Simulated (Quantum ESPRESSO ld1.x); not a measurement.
Results of a calculation; reference values are marked as such.
Pa LXXII, 20 electrons, occupied as [Ar] 3d2 (the NIST ground configuration). Code: ld1.x of Quantum ESPRESSO 7.5. Model: scalar-relativistic Kohn-Sham, LDA (Slater exchange, VWN5 correlation), spin-polarised, spherical densities, point nucleus; open shells are filled with parallel spins first.

Unscreened Slater integrals over Kohn-Sham orbitals (hartree). They are taken over the spin-up orbitals.

integral     value
F0(3d,3d)   7.0020
F2(3d,3d)   3.6287
F4(3d,3d)   2.3498
F0(3d,3p)   6.5030
F2(3d,3p)   3.1145
G1(3d,3p)   3.2924
G3(3d,3p)   2.2160
F0(3d,3s)   6.5451
G2(3d,3s)   2.6764
F0(3d,2p)   8.8396
F2(3d,2p)   2.7074
G1(3d,2p)   2.5717
G3(3d,2p)   1.4811
F0(3p,3p)   6.2238
F2(3p,3p)   3.0946
F0(3p,3s)   6.2449
G1(3p,3s)   4.0632
F0(3p,2p)   8.2573
F2(3p,2p)   2.1274
G0(3p,2p)  0.86327
G2(3p,2p)  0.95352
F0(3s,3s)   6.2813
F0(3s,2p)   8.1987
G1(3s,2p)  0.87011
F0(2p,2p)   16.980
F2(2p,2p)   7.9783

Derived for the open shells (J is the average intra-shell exchange parameter used in DFT+U). 3d: Racah B = F2/49 - 5 F4/441 = 0.04741 hartree, C = 35 F4/441 = 0.1865 hartree, C/B = 3.93, F4/F2 = 0.648, J = (F2 + F4)/14 = 0.4270 hartree.

The calculation behind this took 0.7 s of wall time on one thread (processor not recorded).
